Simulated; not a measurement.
Reactions of C2H5NSi, SMILES `C[SiH2]C#N`.

Isolated molecules relaxed with PBE0-D4/def2-TZVP; ΔE leaves out vibrations. CCSD(T)/CBS is the MP2 limit (def2-TZVPP, def2-QZVPP) plus CCSD(T) − MP2 in def2-TZVPP, frozen cores. This one scheme is used for every species. Functionals use def2-TZVPP. No spin–orbit coupling; open shells (•) take unrestricted orbitals. For Se outer-core shells are correlated without core-valence functions, which leaves a few kJ/mol of doubt a bond. Scalar relativity is left out up to krypton. Each species was taken in one conformer, which may not be the lowest.

```csv
reaction,CCSD/CBS(def2) (kJ/mol),PBE-D4 (kJ/mol)
`C[SiH2]C#N` + `[OH][Al]([OH])[Cl]` → `C[O][Al]([OH])[Cl]` + `N#C[SiH3]`,109,107
`C[SiH2]C#N` + `CC[SeH]` → `CC[Se][SiH2]C` + `C#N`,-18,-20
`C[SiH2]C#N` + `[SiH3]C=S` → `CC([SiH3])=S` + `N#C[SiH3]`,29,22
`C[SiH2]C#N` → `[CH3]`• + `N#C[SiH2]`•,393,383
`C[SiH2]C#N` + `BN[SiH3]` → `BN([SiH3])[SiH2]C` + `C#N`,-2,5
`C[SiH2]C#N` + HCl → `N#C[SiH2]Cl` + CH₄,-87,-84
`C[SiH2]C#N` + `[OH]`• → `C[SiH]C#N`• + H₂O,-112,-141
`C[SiH2]C#N` + PH₃ → `N#C[SiH2]P` + CH₄,-18,-28
`C[SiH2]C#N` → `N=C1C[SiH2]1`,242,194
`C[SiH2]C#N` → `C#CN[SiH3]`,174,165
```

(1) Give the CCSD(T)/CBS values in the same order. (An estimate is asked.)

Largest T1 diagnostic: 0.027, for `N#C[SiH2]`•, so its coupled-cluster energy is less sure.

## Answers

(1) Computed: 110, -20, 28, 401, -3, -87, -119, -20, 237, 176 kJ/mol.

Wall times of runs on species here: PBE0-D4/def2-TZVP vibrational analysis (22 runs), 0.8 s to 3.8 min each. They ran on 2 to 4 threads of various AMD EPYC, Arm Neoverse and Intel Xeon processors (where recorded), plus one NVIDIA H100 GPU for one of the runs. Some shared hosts and GPUs; development build.
